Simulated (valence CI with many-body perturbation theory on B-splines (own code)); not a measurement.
Md⁸⁷⁺: fill in the table

Calculated by valence CI with perturbative core correlation (CI+MBPT): four valence electrons over a frozen Dirac-Fock core [Ne], radial functions for each j: 11 s, 11 p, 9 d, 7 f, 5 g, 2 h, 1 i, with the one-electron correlation potential Σ1 (screened to all orders), the two-electron term Σ2, the three-electron term Σ3, Breit, model QED; selected single and double excitations, second order for the rest (own B-spline code, finite nucleus).

No measured spectrum was set against this ion. As an estimate, large intervals hold to a few tenths of a per cent, small ones and those within an open d or f shell to about a per cent.

```
                     Level  E (Ry)
        (3s^2 3p1/2^2) J=0    0.00
    (3s^2 3p1/2 3p3/2) J=1  123.38
    (3s^2 3p1/2 3p3/2) J=2  124.28
    (3s 3p1/2^2 3p3/2) J=2  144.57
    (3s 3p1/2^2 3p3/2) J=1  146.91
    (3s^2 3p1/2 3d3/2) J=2       ?
    (3s^2 3p1/2 3d3/2) J=1  153.25
    (3s 3p1/2^2 3d3/2) J=1  169.15
    (3s 3p1/2^2 3d3/2) J=2  170.02
    (3s^2 3p1/2 3d5/2) J=2  174.65
    (3s^2 3p1/2 3d5/2) J=3  174.93
    (3s 3p1/2^2 3d5/2) J=3  195.90
    (3s 3p1/2^2 3d5/2) J=2       ?
        (3s^2 3p3/2^2) J=2       ?
        (3s^2 3p3/2^2) J=0       ?
(3s 3p1/2 3p3/2^2) J=2 [a]  266.58
    (3s 3p1/2 3p3/2^2) J=3       ?
    (3s 3p1/2 3p3/2^2) J=0       ?
(3s 3p1/2 3p3/2^2) J=2 [b]  270.89
(3s 3p1/2 3p3/2^2) J=1 [a]  271.27
```

Levels are named by their leading jj configuration (3d3/2^4 stands for four electrons in 3d with j = 3/2), which in mixed levels can hold well under half, so a name can repeat and another be missing. Letters in brackets count levels of one name in rising energy.

(1) The levels stand in rising order. What does the calculation give for the missing energies?

Results:

(1) (3s^2 3p1/2 3d3/2) J=2 147.41; (3s 3p1/2^2 3d5/2) J=2 197.52; (3s^2 3p3/2^2) J=2 248.63; (3s^2 3p3/2^2) J=0 250.84; (3s 3p1/2 3p3/2^2) J=3 268.78; (3s 3p1/2 3p3/2^2) J=0 269.57.

The run behind this needed 3.5 min of wall time on one thread of Arm Neoverse V1. The host was shared with other jobs.
